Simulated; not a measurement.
Cs4+, configuration [Kr] 4d10 5s1.75 5p3.25 (fractional occupations, a model configuration).

All-electron calculation, Dirac Kohn-Sham, PBE, spin-unpolarised, spherical densities, point nucleus; open shells fill j = l - 1/2 first. Program: a radial shooting solver on a logarithmic mesh with Libxc functionals.

Energy parts (hartree):
| part | energy |
|---|---|
| total | -7786.2816 |
| kinetic | 8292.6676 |
| electron-nucleus | -18853.7227 |
| Hartree | 2966.0754 |
| exchange-correlation | -191.3018 |

Orbitals (lengths in bohr, moments of r in powers of bohr; r(90%) holds 90 % of the orbital's charge):
| orbital | occ. | eigenvalue (hartree) | <r^2> | <r> | r(90%) | small-component weight |
|---|---|---|---|---|---|---|
| 1s1/2 | 2 | -1316.231 | 0.0009249 | 0.02611 | 0.0470 | 4.12e-02 |
| 2s1/2 | 2 | -207.7537 | 0.01477 | 0.1117 | 0.173 | 8.86e-03 |
| 2p1/2 | 2 | -195.5371 | 0.01089 | 0.09403 | 0.154 | 8.90e-03 |
| 2p3/2 | 4 | -182.5906 | 0.01216 | 0.09992 | 0.162 | 8.41e-03 |
| 3s1/2 | 2 | -44.46934 | 0.1021 | 0.2987 | 0.439 | 2.66e-03 |
| 3p1/2 | 2 | -39.36818 | 0.09684 | 0.2887 | 0.434 | 2.60e-03 |
| 3p3/2 | 4 | -36.88668 | 0.1047 | 0.3004 | 0.450 | 2.47e-03 |
| 3d3/2 | 4 | -27.92786 | 0.08707 | 0.2713 | 0.426 | 2.35e-03 |
| 3d5/2 | 6 | -27.40102 | 0.08932 | 0.2750 | 0.431 | 2.31e-03 |
| 4s1/2 | 2 | -9.68186 | 0.5438 | 0.6941 | 0.999 | 7.90e-04 |
| 4p1/2 | 2 | -7.84993 | 0.5893 | 0.7196 | 1.05 | 7.27e-04 |
| 4p3/2 | 4 | -7.34238 | 0.6345 | 0.7468 | 1.09 | 6.85e-04 |
| 4d3/2 | 4 | -4.36060 | 0.7924 | 0.8258 | 1.25 | 5.46e-04 |
| 4d5/2 | 6 | -4.27582 | 0.8116 | 0.8358 | 1.26 | 5.35e-04 |
| 5s1/2 | 1.75 | -2.42330 | 3.002 | 1.639 | 2.33 | 1.78e-04 |
| 5p1/2 | 2 | -1.92478 | 3.684 | 1.813 | 2.60 | 1.47e-04 |
| 5p3/2 | 1.25 | -1.84518 | 3.938 | 1.875 | 2.69 | 1.39e-04 |

The highest occupied level is 5p3/2 at -50.210 eV. Summed over all electrons, <r^2> = 32.19 bohr^2, which gives a Langevin (diamagnetic) susceptibility term of -25.5 x 10^-6 cm^3/mol. The density falls to 0.001 e/bohr^3 at r = 3.42 bohr.

Timing: the calculation behind this took 0.12 s of wall time on one thread (processor not recorded).
